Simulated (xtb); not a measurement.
xtb was given this input:
```
$ xtb mol.xyz --gfn 2 --uhf 2 --opt vtight --json

# file mol.xyz
2

Si     0.72158014    -0.00977998     0.02648567
O     -0.69773039    -0.01837352    -0.06112197
```

Q: What total energy at the end of the optimisation does GFN2-xTB run with xtb 6.7.1 give?

A: -5.6658 Eh

Q: What dipole moment does GFN2-xTB give?

A: 3.35 D
